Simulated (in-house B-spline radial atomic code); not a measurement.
# Ionising At³⁹⁺ with different functionals

Computed with an all-electron radial atomic-structure program (B-spline basis): scalar-relativistic (spin-free X2C) Hamiltonian, Fermi nucleus of rms radius 5.53912 fm, spin-polarised at highest spin, spherical fractional occupations for the functionals. The ionisation energy is the difference of two self-consistent energies, [Kr] 4d10 → [Kr] 4d9, without Breit or QED terms; ε is the level of the shell that loses the electron (its least bound occupied spin orbital). There is no spin-orbit coupling in this Hamiltonian.

Hybrids are left out here: with spherical fractional occupations of an open shell their exact exchange keeps a self-interaction that integer-occupation calculations don't have.

```json
{"method": "LDA exchange-only", "rung": "LDA", "ΔSCF (eV)": "?", "-ε(4d) (eV)": "?"}
{"method": "OLYP", "rung": "GGA", "ΔSCF (eV)": "1965.92", "-ε(4d) (eV)": "1935.04"}
{"method": "BLYP", "rung": "GGA", "ΔSCF (eV)": "1962.23", "-ε(4d) (eV)": "1931.34"}
{"method": "TPSS", "rung": "meta-GGA", "ΔSCF (eV)": "?", "-ε(4d) (eV)": "?"}
{"method": "r2SCAN", "rung": "meta-GGA", "ΔSCF (eV)": "1965.01", "-ε(4d) (eV)": "1934.55"}
```

Question: What does TPSS give?

Answer: ΔSCF 1962.78 eV, and -ε(4d) = 1931.97 eV.

Question: What does LDA exchange-only give?

Answer: ΔSCF 1959.34 eV, and -ε(4d) = 1928.42 eV.

Question: How do they compare with the NIST value?

Answer: NIST lists 1948 eV ± 4 (tabulated theory, ground level to ground level). Errors run from +11.34 to +17.92 eV. The correlated functionals all miss on the same side by more than they spread, so the cause is common to them (spin-orbit coupling, Breit-QED terms, multiplet and fine-structure energies, or a listed next ion that isn't the cheapest removal here) and closeness doesn't rank the functionals.

Cost: 5 timed runs behind this took 0.26 to 0.49 s of wall time each (median 0.31 s), on one thread (processor not recorded).
